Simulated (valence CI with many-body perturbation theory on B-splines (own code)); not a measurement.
**Ts110+: key properties**

Method: valence CI with perturbative core correlation (CI+MBPT): five valence electrons over a frozen Dirac-Fock core [He], radial functions for each j: 11 s, 11 p, 10 d, 8 f, 5 g, 2 h, with the one-electron correlation potential Σ1 (screened to all orders), the two-electron term Σ2, the three-electron term Σ3, Breit, model QED; selected single and double excitations, second order for the rest, scaled by the run's own slope (own B-spline code, finite nucleus).

The last digits are not significant, and no measured levels were compared; by estimate large intervals hold to a few tenths of a per cent, small ones and those within an open d or f shell to about a per cent. Among the levels kept, up to 5200 cm⁻¹ of a level comes from second order outside the variational space, and about a tenth of that is noise between levels of different J, which matters for small intervals. The start configuration was taken from a lighter ion of the sequence.

Levels are named by their leading jj configuration (3d3/2^4 stands for four electrons in 3d with j = 3/2), which in mixed levels can hold well under half, so a name can repeat and another be missing.

Rates and lifetimes use the calculated energies. Strong lines usually hold to 10 to 20 %, long lifetimes can be off by a factor of two.

Q: What is the ground level?

A: (2s^2 2p1/2^2 2p3/2) J=3/2, composition 50 % 2s2 2p3 2P° + 28 % 2s2 2p3 2D° + 22 % 2s2 2p3 4S°, g = 1.242.

Q: Where does the other parity begin?

A: At (2s 2p1/2^2 2p3/2^2) J=5/2, 1097.1 Ry.

Q: How well does LS coupling describe the low levels?

A: Among the lowest 20 levels the leading LS term, summed over configurations, holds 61 % on average. For single configurations the figures are 61 % in LS and 100 % in jj coupling. Terms mix most in the J = 3/2 level at 1812.2 Ry, where the leading one holds 37 %.

Q: Among levels below 3016.8 Ry, which E1 lines absorb most strongly from the ground level?

A: to (2s^2 2p1/2^2 3d5/2) J=5/2 at 0.04843 nm, f = 0.518; to (2s 2p1/2^2 2p3/2^2) J=3/2 at 0.08183 nm, f = 0.333; to (2s^2 2p1/2 2p3/2 3d3/2) J=5/2 at 0.03155 nm, f = 0.332.

Q: What is the ionisation energy?

A: 44625 eV.

Run time: the run behind this took 62 s (wall time) on one thread of Intel Xeon Platinum 8488C (Sapphire Rapids). The host was shared with other jobs.
